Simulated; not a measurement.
`C=[CH][SnH2][CH3]` → `[CH3]`• + `C=[CH][SnH2]`•  (homolysis of the C–Sn bond)

Calculated with an electronic-structure code (gas phase, PBE0-D4/def2-TZVP geometries, no zero-point term in ΔE). CCSD(T)/CBS is the MP2 limit (def2-TZVPP, def2-QZVPP) plus CCSD(T) − MP2 in def2-TZVPP, frozen cores. This one scheme is used for every species. Functionals use def2-TZVPP. No spin–orbit coupling; open shells (•) take unrestricted orbitals. def2 core potentials past Kr. For Sn outer-core shells are correlated without core-valence functions, which leaves a few kJ/mol of doubt a bond. Each species was taken in one conformer, which may not be the lowest.

```json
{"species": "`C=[CH][SnH2][CH3]`", "LC-ωPBE energy (Eh)": "-333.38654"}
{"species": "`[CH3]`•", "LC-ωPBE energy (Eh)": "-39.83074"}
{"species": "`C=[CH][SnH2]`•", "LC-ωPBE energy (Eh)": "-293.44454"}
```

Problem. Work out ΔE.

Solution. ΔE = (-39.83074) + (-293.44454) − (-333.38654) = 0.11126 Eh = +292.1 kJ/mol. CCSD(T)/CBS gives +316.0 kJ/mol.

Largest T1 diagnostic among the species: 0.023.

In def2-TZVPP, CCSD(T) changes the Hartree–Fock value by +113.9 kJ/mol (the triples alone add +9.9 kJ/mol) and MP2 changes it by +138.9 kJ/mol; breaking electron pairs costs correlation energy, which Hartree–Fock lacks. From BLYP to BHLYP (50 % exact exchange), in def2-TZVPP and without D4, ΔE moves by +7.3 kJ/mol.

Wall times of runs on species here (4 to 12 atoms): PBE0-D4/def2-TZVPP single point (3 runs), 0.35 to 2 s each on 2 to 4 threads; CCSD(T)/def2-QZVPP single point, 8.5 s on 2 threads; MP2/def2-QZVPP single point (2 runs), 8 to 16 s each on 4 threads; CCSD(T)/def2-TZVPP single point (3 runs), 1.1 to 96 s each on 2 to 4 threads. The processor was Intel Xeon Platinum 8581C (where recorded). Some hosts were shared, and the program was a development build.
